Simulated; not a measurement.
Trial structure: Ge(Me)3Cl (intended: SMILES [CH3][Ge]([CH3])([CH3])[Cl]), torsions set: C1-Ge2-C3-H9 = 0 deg, C1-Ge2-C4-H12 = 120 deg.

```xyz
14

C     -0.6319     1.7351    -0.5056
Ge     0.0742     0.0997     0.3909
C      1.8202    -0.4887    -0.3748
C     -1.2728    -1.3717     0.4130
Cl     0.4475     0.6329     2.4225
H     -0.9048     1.5184    -1.5347
H     -1.5116     2.1025     0.0142
H      0.1183     2.5210    -0.5045
H      2.1235     0.1835    -1.1762
H      2.5927    -0.4881     0.3878
H      1.7364    -1.4936    -0.7820
H     -0.8911    -2.2425    -0.1122
H     -2.1913    -1.0490    -0.0729
H     -1.5094    -1.6594     1.4341
```
Charge 0, spin multiplicity 1.

Problem. Describe the outcome of relaxing it with PBE0/def2-TZVP, restricted as run.

Solution. After 18 energy evaluations the energy has fallen by 14.80 kJ/mol and the intended bonds are there. The end point (C3v): minimum. The set torsions now read 56, 64°.

Final geometry:
```xyz
14

C     -0.6459     1.6137    -0.7118
Ge     0.0515     0.1339     0.3436
C      1.7997    -0.4654    -0.2684
C     -1.2229    -1.3272     0.5205
Cl     0.3537     0.9192     2.3592
H     -0.8231     1.2924    -1.7407
H     -1.5858     1.9674    -0.2870
H      0.0674     2.4386    -0.7188
H      2.5011     0.3696    -0.2790
H      2.1857    -1.2383     0.3970
H      1.7248    -0.8753    -1.2782
H     -1.4225    -1.7728    -0.4567
H     -2.1609    -0.9596     0.9377
H     -0.8229    -2.0960     1.1824
```

Bonds are judged by distance (1.2 times the sum of covalent radii, 1.32 for bridging hydrogen, 1.5 where pieces are held stiffly; atoms across a flat four-ring of two O, N, S or halogen bridges, and doubly bridged s-block atoms, are not joined).
